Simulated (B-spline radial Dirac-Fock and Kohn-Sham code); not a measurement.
**L-shell conversion coefficients of Rf against transition energy**

Method: a Dirac-Hartree-Slater potential of the neutral atom with a Latter tail (no hole, which puts coefficients of high multipoles low close above an edge), finite nucleus with surface currents. Computed with a radial atomic solver. Subshells within 1 keV of threshold and pair formation are left out.

| energy (keV) | E1 | E2 | E3 | E4 | M2 | M4 |
| --- | --- | --- | --- | --- | --- | --- |
| 50 | 0.751 | 725 | 26500 | 386000 | 3600 | 5.17e+06 |
| 100 | 0.131 | 27.6 | 586 | 6840 | 167 | 39600 |
| 127 | 0.0721 | 9.27 | 163 | 1670 | 61.3 | 8070 |
| 156 | 0.0435 | 3.71 | 55.5 | 501 | 26.5 | 2150 |
| 200 | 0.0240 | 1.27 | 15.6 | 120 | 9.98 | 466 |
| 300 | 0.00955 | 0.244 | 2.18 | 12.9 | 2.21 | 45.6 |
| 372 | 0.00603 | 0.109 | 0.820 | 4.23 | 1.04 | 14.6 |
| 388 | 0.00552 | 0.0932 | 0.681 | 3.42 | 0.896 | 11.8 |
| 399 | 0.00521 | 0.0844 | 0.603 | 2.97 | 0.815 | 10.2 |
| 500 | 0.00331 | 0.0389 | 0.233 | 0.995 | 0.385 | 3.43 |
| 509 | 0.00320 | 0.0367 | 0.217 | 0.915 | 0.363 | 3.15 |
| 526 | 0.00300 | 0.0330 | 0.190 | 0.785 | 0.327 | 2.71 |
| 781 | 0.00144 | 0.0102 | 0.0436 | 0.141 | 0.0958 | 0.489 |
| 1000 | 0.000936 | 0.00534 | 0.0194 | 0.0545 | 0.0464 | 0.187 |
| 1040 | 0.000875 | 0.00485 | 0.0172 | 0.0472 | 0.0415 | 0.162 |
| 1220 | 0.000667 | 0.00331 | 0.0107 | 0.0270 | 0.0265 | 0.0914 |
| 2000 | 0.000294 | 0.00112 | 0.00289 | 0.00596 | 0.00698 | 0.0185 |
| 2120 | 0.000267 | 0.000992 | 0.00251 | 0.00508 | 0.00599 | 0.0155 |
| 2140 | 0.000263 | 0.000972 | 0.00246 | 0.00495 | 0.00584 | 0.0151 |

Question: How fast do they fall between 2000 and 2140 keV?

Answer: As powers of the energy: E1 E^-1.64, E2 E^-2.08, E3 E^-2.42, E4 E^-2.75, M2 E^-2.62, M4 E^-2.98. Within one type (E or M) the higher multipoles fall faster.
